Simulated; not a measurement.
Reactions of CH5ISn, SMILES `[CH3][SnH2][I]`.

Isolated molecules relaxed with PBE0-D4/def2-TZVP; ΔE leaves out vibrations. CBS: MP2 limit from def2 TZ/QZ plus the TZ coupled-cluster correction, frozen cores. This one scheme is used for every species. Double bonds are as drawn, so ΔE can hold a change between cis and trans. No spin–orbit coupling; open shells (•) take unrestricted orbitals. def2 core potentials past Kr. For I, Sn outer-core shells are correlated without core-valence functions, which leaves a few kJ/mol of doubt a bond. One conformer a species, not always the lowest.

(1) Order these by ΔE at CCSD(T)/CBS, lowest first. (Best estimate.)
A. `[CH3][SnH2][I]` + `C/C(Cl)=C/F` → `[CH3][SnH2][F]` + `C/C(Cl)=C\I`
B. `[CH3][SnH2][I]` + H–F → `[F][SnH2][I]` + CH₄
C. `[CH3][SnH2][I]` + `FB(F)O[SiH3]` → `[F][SnH2][I]` + `CB(F)O[SiH3]`
D. `[CH3][SnH2][I]` + `[SiH3]`• → `[CH3][SnH][I]`• + SiH₄
E. `[CH3][SnH2][I]` + HI → `[I][SnH2][I]` + CH₄
F. `[CH3][SnH2][I]` → `[CH2]` (triplet) + `[SnH3][I]`

Largest T1 diagnostic: 0.015, for `[SiH3]`•.

Answers

(1) E (-129.9 kJ/mol), D (-76.0 kJ/mol), B (-63.8 kJ/mol), A (+14.5 kJ/mol), C (+67.2 kJ/mol), F (+474.0 kJ/mol).

Wall times of runs on species here: PBE0-D4/def2-TZVP vibrational analysis (15 runs), 1.2 s to 2 min each. They ran on 2 to 4 threads of various AMD EPYC, Arm Neoverse and Intel Xeon processors (where recorded). Some shared hosts; development build.
